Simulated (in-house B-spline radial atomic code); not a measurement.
Ra⁺. Computed with a B-spline radial atomic code. Model: all-electron spherical atom, spin shells full or empty, radial basis limit, no spin-orbit coupling, Breit or QED, empty-state partial waves extrapolated as (l+1/2)^-4, RPA, G0W0 and static COHSEX of the highest shell as one setting changes (uncorrelated shells keep exact exchange).

Empty levels are discrete states of a finite basis, so the steps are uneven.

Without the two-electron picture change, core correlation of heavy ions comes too large.

Given: element Ra; charge 1; filled core Rn; hamiltonian one-electron scalar X2C; mean-field start Hartree-Fock; highest l of empty states 9; nuclear rms radius 5.7211 fm; lowest nl shells left uncorrelated 14; highest mean-field shell 7s up; box radius 23.78 bohr.

Shell: 7s 1 0 (electrons up and down).

```tsv
highest empty level kept (hartree)	RPA correlation energy (hartree)	G0W0 level (eV)	G0W0 minus most complete (meV)	COHSEX level (eV)	linearised minus solved G0W0 (meV)
1.33	-0.12017	-10.128	106.6	-10.623	0.2
2.67	-0.15054	-10.186	48.1	-10.744	0.2
4.67	-0.16904	-10.212	22.8	-10.807	0.3
8	?	?	?	?	?
13.33	-0.18759	-10.231	3.7	-10.857	0.3
24	?	?	?	?	?
40	-0.19076	-10.234	0.3	-10.866	0.3
80	-0.19092	-10.234	0.1	-10.867	0.3
160	-0.19096	-10.234	0	-10.867	0.3
333.33	-0.19097	-10.234	0	-10.867	0.3
800	-0.19098	-10.234	0	-10.867	0.3
2666.7	-0.19098	-10.234	0	-10.867	0.3
```

What follows for highest empty level kept = 8?

RPA correlation energy -0.18128 hartree; G0W0 level -10.226 eV; G0W0 minus most complete 8.8 meV; COHSEX level -10.844 eV; linearised minus solved G0W0 0.3 meV.

What follows for highest empty level kept = 24?

RPA correlation energy -0.19018 hartree; G0W0 level -10.233 eV; G0W0 minus most complete 1 meV; COHSEX level -10.864 eV; linearised minus solved G0W0 0.3 meV.

Cost: 12 timed runs behind this took 1.9 to 2.5 s of wall time each (median 2.3 s), on one thread of Arm Neoverse N1. The hosts were shared, so the times are rough.
